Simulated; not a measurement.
Question: Species: Hs9+. Configuration: [Rn] 5f13. Calculated with a radial shooting solver on a logarithmic mesh with Libxc functionals: Dirac Kohn-Sham, PBE, spin-unpolarised, spherical densities, finite nucleus; open shells fill j = l - 1/2 first; Fermi nuclear charge, rms radius 5.97 fm (estimated from 0.836 A^(1/3) + 0.57 fm). Some entries of the table are withheld. Estimate them.

orbital  occ.  eigenvalue (eV)  r(max) (bohr)
1s1/2       2        -173606.5       0.005810
2s1/2       2        -34756.19        0.03715
2p1/2       2        -33807.31        0.02481
2p3/2       4        -24975.49        0.03611
3s1/2       2        -9307.000         0.1064
3p1/2       2        -8848.291            (1)
3p3/2       4        -6731.018            (2)
3d3/2       4              (3)        0.09031
3d5/2       6              (4)        0.09579
4s1/2       2        -2691.860         0.2355
4p1/2       2              (5)            (6)
4p3/2       4              (7)            (8)
4d3/2       4        -1530.142            (9)
4d5/2       6        -1430.474           (10)
4f5/2       6        -975.3711         0.2198
4f7/2       8        -946.5063         0.2244
5s1/2       2        -765.3229         0.4719
5p1/2       2        -668.6215         0.4776
5p3/2       4        -503.4324         0.5552
5d3/2       4        -362.0692         0.5775
5d5/2       6        -338.0667         0.6001
6s1/2       2        -229.4023         0.9460
6p1/2       2        -195.3793         0.9966
5f5/2       6        -173.8151         0.6592
5f7/2       7        -169.0622         0.6721
6p3/2       4        -159.9861          1.171
6d3/2       0        -116.8403          1.352
6d5/2       0        -112.7209          1.405
7s1/2       0        -102.2868          1.895

Answer: 
(1) 3p1/2 r(max) (bohr): 0.09709
(2) 3p3/2 r(max) (bohr): 0.1191
(3) 3d3/2 eigenvalue (eV): -6011.294
(4) 3d5/2 eigenvalue (eV): -5632.991
(5) 4p1/2 eigenvalue (eV): -2470.422
(6) 4p1/2 r(max) (bohr): 0.2300
(7) 4p3/2 eigenvalue (eV): -1876.163
(8) 4p3/2 r(max) (bohr): 0.2705
(9) 4d3/2 r(max) (bohr): 0.2566
(10) 4d5/2 r(max) (bohr): 0.2673

Time and hardware: the calculation behind this took 0.21 s on one thread (processor not recorded).
